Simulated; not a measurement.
Total energies of C17H28O from the program at PBE0-D4/def2-TZVP, gas phase (1 Eh = 27.2114 eV = 2625.5 kJ/mol). The reference geometry is relaxed at PBE-D4/def2-SVP.

Cartesian coordinates in Å:
```
C 0.243 1.460 2.370
C 1.108 3.285 0.871
C -1.191 2.327 0.526
O -0.207 0.107 0.400
C 0.645 1.810 -1.141
C -2.458 -3.184 0.169
C -1.659 -2.028 -2.012
C 2.076 0.947 0.700
C 1.929 -0.344 -1.468
C 0.106 -3.239 0.419
C -0.141 2.727 1.580
C 0.795 0.421 1.383
C -1.209 -2.984 1.071
C 1.693 2.226 -0.081
C -0.580 1.252 -0.386
C 1.236 0.794 -2.139
C -2.693 -2.095 -0.887
C 2.724 -0.098 -0.230
H 1.006 1.690 3.144
H -0.644 1.040 2.889
H 1.873 3.582 1.621
H 0.844 4.202 0.300
H -2.100 1.920 1.016
H -1.502 3.205 -0.079
H -0.661 -1.736 -1.630
H 0.312 2.711 -1.702
H -3.350 -3.230 0.831
H -2.396 -4.180 -0.328
H -1.955 -1.286 -2.784
H -1.551 -3.009 -2.521
H 2.800 1.209 1.503
H 2.028 -1.305 -1.996
H 0.739 -2.410 0.070
H 0.397 -4.266 0.139
H -0.561 3.491 2.267
H 1.001 -0.544 1.893
H -1.236 -1.948 1.469
H -1.328 -3.673 1.942
H 2.595 2.632 -0.592
H -1.332 0.869 -1.106
H 0.444 0.424 -2.825
H 1.955 1.355 -2.795
H -2.744 -1.109 -0.374
H -3.701 -2.258 -1.329
H 2.901 -1.046 0.323
H 3.748 0.282 -0.493
```

```json
{"state": "charge 0 triplet", "geometry": "reference", "energy (Eh)": "-739.21373"}
{"state": "charge 1 doublet", "geometry": "reference", "energy (Eh)": "-738.96799"}
{"state": "charge -1 doublet", "geometry": "reference", "energy (Eh)": "-739.20176"}
{"state": "charge -1 doublet", "geometry": "relaxed at PBE-D4/def2-SVP", "energy (Eh)": "-739.20757"}
{"state": "charge 0 singlet", "geometry": "relaxed at PBE-D4/def2-SVP", "energy (Eh)": "-739.33681"}
```

Single mean-field runs in def2-TZVP are fitted with def2-universal-jkfit.

(1) Work out the vertical ionisation energy to the doublet.

(2) Work out the vertical electron affinity, to the doublet.

(3) Give the fundamental gap IE − EA, the Mulliken electronegativity (IE + EA)/2 and the hardness (IE − EA)/2.

(4) How much does the charge -1 doublet relax, and what is the adiabatic electron affinity?

(5) Which of the charge 0 states is lowest, and how far above it are the others?

(1) E(charge 1 doublet) − E(charge 0 triplet) = -738.96799 − (-739.21373) = 0.24574 Eh = 6.69 eV. For comparison, −ε of the highest occupied level of the spin that leaves is 5.06 eV at this level, 1.63 eV less.

(2) E(charge 0 triplet) − E(charge -1 doublet) = -739.21373 − (-739.20176) = -0.01197 Eh = -0.33 eV; negative, so the extra electron isn't bound. The basis lacks diffuse functions, which makes affinities too small.

(3) From the values in Eh: IE − EA = 0.24574 − (-0.01197) = 0.25771 Eh = 7.01 eV; (IE + EA)/2 = 3.18 eV; (IE − EA)/2 = 3.51 eV.

(4) Relaxation: -739.20176 − (-739.20757) = 0.00581 Eh = 0.16 eV. Adiabatic electron affinity: -0.00616 Eh = -0.17 eV, without zero-point energy. 

(5) The singlet. triplet: -739.21373 − (-739.33681) = 0.12308 Eh = 323.1 kJ/mol. The singlet differs in its bonds from the reference.

At PBE0-D4/def2-TZVP the highest occupied level of the charge -1 doublet lies above zero (up to 1.63 eV). Energy differences disagree on whether the electron is bound (positive means bound): -0.33 eV (vertical, to the charge 0 triplet, at PBE0-D4/def2-TZVP), but 0.20 eV at PBE-D4/def2-TZVP. At PBE0-D4/def2-TZVP the highest occupied level of the relaxed charge -1 doublet lies above zero (up to 1.15 eV). Energy differences disagree on whether the electron is bound (positive means bound): -0.17 eV (each at its own geometry, to the charge 0 triplet, at PBE0-D4/def2-TZVP), but 0.33 eV at PBE-D4/def2-TZVP.

Time and hardware: 5 timed runs behind this (PBE0-D4/def2-TZVP single point; inputs of 46 atoms) needed 3.1 to 13 s of wall time each (median 8 s), on one NVIDIA H100 GPU, with 2 threads of AMD EPYC 7R13. Launch command: `dft run in.yaml --threads 2 --pin off --events-out ev --progress --plain --max-ram 22528MiB --backend cuda --devices 0, --max-vram 18GiB`. The hosts and some GPUs were shared, and the program was a development build.
